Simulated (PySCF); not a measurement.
# Predicted spectroscopic data

Computational details: geometry from GFN2-xTB, GIAO PBE0/pcSseg-1 shieldings, in PySCF 2.14 (single conformer, no relativistic terms, one averaged value for each set of equivalent atoms, gas phase).

δ = σ(ref) − σ, references computed at the same level: ¹H, ¹³C against TMS. Splittings of carbon signals by F and P are missing where no couplings were computed. Where no couplings were computed, multiplicities follow the n + 1 count of equivalent neighbours, and m marks all less simple cases (inequivalent or close neighbours, rings, F or P nearby). Acid and N–H amide carbonyl carbons lie up to 10 ppm further downfield in solution (hydrogen bonding). Shifts are as computed. Against solution values, carbons near 30 ppm lie about +3 ppm off and those near 130 ppm about +5 ppm (rms about the fit 2.1 ppm; single classes can miss by 10 ppm). Of 1328 compounds with measured shifts, 309 miss one by over three times the rms of a fit or turn the order of signals round; such compounds aren't used in these exercises. Signals without a measured value on file couldn't be tested in this way; 1H shifts scatter by 0.2 ppm about their fit, and single ones miss by 0.5 ppm. Groups on amide-type nitrogens are kept apart (slow C–N rotation). OH and NH positions are gas-phase values without hydrogen bonding to other molecules.

Compound 1 (C$_{5}$H$_{7}$NO$_{2}$). ¹H NMR (600 MHz, computed): δ 6.91 (br, 1H), 4.56 (br, 1H), 3.64 (m, 1H), 1.21 (m, 2H), 1.17 (m, 2H). ¹³C{¹H} NMR (computed): δ 207.4 (C), 162.1 (C), 18.7 (CH2), 16.3 (CH). Structure: `InChI=1S/C5H7NO2/c6-5(8)4(7)3-1-2-3/h3H,1-2H2,(H2,6,8)`.

Compound 2 (C$_{3}$H$_{5}$F). ¹H NMR (600 MHz, computed): δ 4.59 (m, 1H), 0.90 (m, 2H), 0.46 (m, 2H). ¹³C{¹H} NMR (computed): δ 71.1 (CH), 6.8 (CH2). Structure: SMILES FC1CC1.

Compound 3 (C$_{5}$H$_{7}$NO$_{2}$). ¹H NMR (600 MHz, computed): δ 8.71 (m, 1H), 8.25 (m, 1H), 4.55 (s, 2H), 3.32 (s, 3H). ¹³C{¹H} NMR (computed): δ 166.3, 155.8, 124.3, 65.8, 57.7. Structure: SMILES COCC1=CON=C1.

Compound 4 (C$_{6}$H$_{3}$FNP). ¹H NMR (600 MHz, computed): δ 8.22 (m, 1H), 7.96 (m, 1H), 7.90 (m, 1H). ¹³C{¹H} NMR (computed): δ 211.5 (C), 149.1 (C), 143.2 (CH), 138.4 (CH), 129.3 (CH), 124.6 (C). Structure: `N#Cc1cccc(F)p1`.

Time and hardware: 4 timed runs behind this (PBE0/pcSseg-1 NMR shielding; inputs of 9 to 15 atoms) needed 6.2 to 36 s of wall time each, on one thread of Arm Neoverse V1 (where recorded). Some hosts were shared with other jobs, which can slow a run.
